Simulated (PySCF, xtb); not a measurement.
Al(H)(F)2(SH2) (AlF2H3S), SMILES S.[AlH]([F])[F] (of its parts, which are bonded in the computed structure), neutral, multiplicity 1.

GFN2-xTB (xtb) at its own geometry gives an orbital gap of 4.99 eV and a dipole moment of 3.10 D.

Geometry optimised at TPSSh-D3(BJ)/def2-SVP.

Task: What does PBE/def2-TZVPD (PySCF) give? (An estimate is asked for; the answer gives what the named calculation found.)

Result: gap 5.60 eV (levels -7.54 and -1.94 eV), dipole 3.60 D.
